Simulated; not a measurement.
All-electron atom: the einsteinium ion Es28+ in [Xe] 4f14 5d2 6d1 (not the ground configuration).

Method: Dirac Kohn-Sham, SOGGA, spin-unpolarised, spherical densities, finite nucleus; open shells are shared between the two j in proportion to 2j + 1; Fermi nuclear charge, rms radius 5.85 fm (estimated from 0.836 A^(1/3) + 0.57 fm); computed with a radial shooting solver on a logarithmic mesh with Libxc functionals.

Energy parts (eV):
| part | energy |
|---|---|
| total | -915153.55 |
| kinetic | 1171857.03 |
| electron-nucleus | -2352669.57 |
| Hartree | 279496.54 |
| exchange-correlation | -13837.55 |

Orbitals (lengths in bohr, moments of r in powers of bohr; <r^-3> diverges for s and p1/2):
1s1/2: occ. 2; eigenvalue (eV) -139340.6; <r^4> 1.316e-07; <r> 0.01221
2s1/2: occ. 2; eigenvalue (eV) -27420.95; <r^4> 0.00001714; <r> 0.05032
2p1/2: occ. 2; eigenvalue (eV) -26577.28; <r^4> 9.524e-06; <r> 0.04025
2p3/2: occ. 4; eigenvalue (eV) -21030.46; <r^-3> 46280; <r^4> 0.00002059; <r> 0.05148
3s1/2: occ. 2; eigenvalue (eV) -7659.268; <r^4> 0.0006064; <r> 0.1314
3p1/2: occ. 2; eigenvalue (eV) -7265.386; <r^4> 0.0005050; <r> 0.1228
3p3/2: occ. 4; eigenvalue (eV) -5960.348; <r^-3> 11890; <r^4> 0.0008821; <r> 0.1428
3d3/2: occ. 4; eigenvalue (eV) -5338.542; <r^-3> 2133; <r^4> 0.0005463; <r> 0.1226
3d5/2: occ. 6; eigenvalue (eV) -5085.449; <r^-3> 1567; <r^4> 0.0006373; <r> 0.1283
4s1/2: occ. 2; eigenvalue (eV) -2585.515; <r^4> 0.01164; <r> 0.2826
4p1/2: occ. 2; eigenvalue (eV) -2402.045; <r^4> 0.01155; <r> 0.2793
4p3/2: occ. 4; eigenvalue (eV) -2044.572; <r^-3> 3319; <r^4> 0.01876; <r> 0.3168
4d3/2: occ. 4; eigenvalue (eV) -1753.947; <r^-3> 570.9; <r^4> 0.01854; <r> 0.3099
4d5/2: occ. 6; eigenvalue (eV) -1689.481; <r^-3> 407.6; <r^4> 0.02102; <r> 0.3205
4f5/2: occ. 6; eigenvalue (eV) -1307.677; <r^-3> 106.5; <r^4> 0.01872; <r> 0.3013
4f7/2: occ. 8; eigenvalue (eV) -1289.550; <r^-3> 98.74; <r^4> 0.01982; <r> 0.3063
5s1/2: occ. 2; eigenvalue (eV) -1129.288; <r^4> 0.1565; <r> 0.5513
5p1/2: occ. 2; eigenvalue (eV) -1050.072; <r^4> 0.1715; <r> 0.5618
5p3/2: occ. 4; eigenvalue (eV) -941.9041; <r^-3> 1035; <r^4> 0.2538; <r> 0.6213
5d3/2: occ. 0.8; eigenvalue (eV) -819.4740; <r^-3> 169.6; <r^4> 0.3079; <r> 0.6468
5d5/2: occ. 1.2; eigenvalue (eV) -800.4100; <r^-3> 122.2; <r^4> 0.3381; <r> 0.6626
5f5/2: occ. 0; eigenvalue (eV) -650.9345; <r^-3> 28.97; <r^4> 0.4569; <r> 0.7051
5f7/2: occ. 0; eigenvalue (eV) -646.0026; <r^-3> 27.05; <r^4> 0.4733; <r> 0.7117
6s1/2: occ. 0; eigenvalue (eV) -629.7451; <r^4> 1.288; <r> 0.9426
6p1/2: occ. 0; eigenvalue (eV) -592.8107; <r^4> 1.455; <r> 0.9695
6p3/2: occ. 0; eigenvalue (eV) -547.7586; <r^-3> 440.7; <r^4> 1.980; <r> 1.049
6d3/2: occ. 0.4; eigenvalue (eV) -489.6693; <r^-3> 73.72; <r^4> 2.507; <r> 1.107
6d5/2: occ. 0.6; eigenvalue (eV) -481.3605; <r^-3> 53.50; <r^4> 2.690; <r> 1.127
7d3/2: occ. 0; eigenvalue (eV) -329.2932; <r^-3> 40.51; <r^4> 12.57; <r> 1.664
7d5/2: occ. 0; eigenvalue (eV) -324.7177; <r^-3> 29.52; <r^4> 13.30; <r> 1.687

The highest occupied level is 6d5/2 at -481.36 eV. The configuration is held as typed, so some empty levels lie below it. The electron density at the nucleus is 1.118e+07 e/bohr^3. Summed over all electrons, <r^2> = 9.318 bohr^2, which gives a Langevin (diamagnetic) susceptibility term of -7.38 x 10^-6 cm^3/mol. The density falls to 0.001 e/bohr^3 at r = 1.98 bohr.

The run behind this took 0.26 s on one thread (processor not recorded).
